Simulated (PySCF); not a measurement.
trans-(1S,2S)-1,2-dimethylcyclopropane (C5H10), SMILES [C@@H]1(C[C@@H]1C)C. Atoms are numbered in the order given.

```xyz
15

C     -1.9481     0.0720    -0.5009
C     -0.6049    -0.4447    -0.0615
C      0.0000     0.0000     1.2405
C      0.6049     0.4447    -0.0615
C      1.9481    -0.0720    -0.5009
H     -2.0822     1.1238    -0.2027
H     -2.7703    -0.5069    -0.0503
H     -2.0619     0.0199    -1.5956
H     -0.4087    -1.4890    -0.3339
H      0.5509    -0.7345     1.8356
H     -0.5509     0.7345     1.8356
H      0.4087     1.4890    -0.3339
H      2.7703     0.5069    -0.0503
H      2.0822    -1.1238    -0.2027
H      2.0619    -0.0199    -1.5956
```
Charge 0, spin multiplicity 1.

Coordinates come from a PBE0-D3(BJ)/def2-SVP optimisation.

Vertical ionisation energy (IE) and electron affinity (EA) in eV. Rows of orbital energies are one-electron estimates. Where ΔSCF, EOM or ADC give a negative EA the extra electron is unbound and the value depends on the basis.

| level | IE | EA |
|---|---|---|
| −ε(HOMO), −ε(LUMO), B3LYP/def2-TZVP (PySCF) | 7.40 | -1.16 |
| −ε(HOMO), −ε(LUMO), PBE/def2-TZVP (PySCF) | 6.33 | -0.72 |
